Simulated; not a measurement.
Reaction (ligand exchange at the Si–S bond): `C[SiH](S)S` + `N[SiH3]` → `C[SiH](S)N[SiH3]` + H₂S

Gas-phase electronic energies from the program, PBE0-D4/def2-TZVP geometries. CCSD(T)/CBS adds triple-zeta CCSD(T) − MP2 to the extrapolated MP2 energy (def2 sets, frozen cores). This one scheme is used for every species. DFT in def2-TZVPP. B3LYP here is the variant with VWN-RPA as its local correlation; programs differ in this. Each species was taken in one conformer, which may not be the lowest.

| level | ΔE (kcal/mol) | difference from CCSD(T)/CBS |
| --- | --- | --- |
| PBE-D4 | 1.0 | 2.4 |
| PBE0-D4 | 0.3 | 1.7 |
| ωB97M-V | -1.3 | 0.1 |
| B2PLYP | -0.7 | 0.7 |
| PBE | 2.0 | 3.4 |
| PBE0 | 1.3 | 2.7 |
| B3LYP | 0.0 | 1.4 |
| HF/def2-TZVPP | -1.9 | -0.5 |
| SCS-MP2/def2-TZVPP | -1.9 | -0.5 |
| CCSD/CBS(def2) | -1.6 | -0.2 |
| CCSD(T)/CBS | -1.4 | 0 |

Largest T1 diagnostic among the species: 0.011.

From PBE to PBE0 (25 % exact exchange), in def2-TZVPP and without D4, ΔE moves by −0.7 kcal/mol. The D4 term adds −1.6 kcal/mol with B3LYP and −1.0 kcal/mol with PBE0; it sums over pairs of atoms, weighted by their polarisabilities, and B3LYP, whose exchange is more repulsive, gets the larger term.

CCSD(T)/CBS has its own doubt, a few kJ/mol and more with outer-core shells, so smaller differences from it don't rank the levels.

Wall-clock times of runs on species here: PBE0-D4/def2-TZVP relaxation (4 runs), 0.6 to 82 s each. They ran on 2 to 4 threads of various AMD EPYC and Arm Neoverse processors (where recorded), plus one NVIDIA H100 GPU for one of the runs. Some shared hosts and GPUs; development build.
